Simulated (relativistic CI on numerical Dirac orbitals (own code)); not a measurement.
**Fl⁹⁸⁺: q coefficients and field-shift factors**

Computed by Dirac-Coulomb-Breit CI, KLI orbitals optimised for each configuration, derivatives by finite differences, unscaled Slater integrals, QED left out (own radial code, finite nucleus).

Configurations in the expansion (outside the closed core [Ne]): 3s²3p⁴, 3s²3p³3d, 3s3p⁵, 3s²3p²3d², 3p⁶, 3s3p⁴3d, 3p⁴3d², 3s3p³3d². Levels of other configurations are missing.

With x = (α/α₀)² − 1 an excitation energy changes as ω = ω₀ + qx; K = 2q/ω₀ is the relative enhancement. Terms are leading LS components, so labels can repeat. The field-shift factor is F = δν/δ⟨r²⟩ for the transition from the lowest level.

Lowest level 3s²3p⁴ ³P2.

```tsv
Level	ω₀ (cm⁻¹)	q (cm⁻¹)	K	F (GHz/fm²)
3s²3p⁴ ¹S0	286960	37640	0.262	66.6
3s²3p³3d ³D°2	3399915	434300	0.255	1160
3s²3p³3d ³F°3	3521514	421100	0.239	1180
3s²3p³3d ³D°1	3534533	451800	0.256	1120
3s²3p³3d ³P°0	3541381	476900	0.269	1150
3s²3p²3d² ³F2	6935230	903500	0.261	2250
3s²3p²3d² ³P0	7322598	970200	0.265	2280
3s²3p³3d ³F°4	8131350	5.38e+06	1.32	2710
3s²3p³3d ³D°2	8275801	5.427e+06	1.31	2570
3s²3p³3d ³D°3	8512657	5.432e+06	1.28	2650
3s²3p³3d ³D°1	8688433	5.464e+06	1.26	2690
3s²3p²3d² ³F3	11760084	5.877e+06	0.999	3730
3s²3p²3d² ³P2	11914083	5.882e+06	0.987	3750
3s²3p²3d² ¹G4	11953677	5.842e+06	0.977	3770
3s²3p²3d² ³P1	12011392	5.924e+06	0.986	3760
3s²3p²3d² ³F4	16699177	1.085e+07	1.3	5230
3s²3p²3d² ³P2	16851637	1.088e+07	1.29	5240
3s²3p²3d² ³P0	17218432	1.092e+07	1.27	5250
3s²3p⁴ ³P1	26482058	4.869e+07	3.68	-106000
3s²3p⁴ ¹D2	26585994	4.863e+07	3.66	-106000
3s3p⁵ ³P°2	29503919	4.856e+07	3.29	-361000
3s²3p³3d ⁵D°1	29618086	4.892e+07	3.3	-171000
3s²3p³3d ³F°2	29712108	4.898e+07	3.3	-127000
```

At this charge energies of transitions that change n are usually good to better than 1 %, and those within a shell (Δn = 0) to a few per cent.
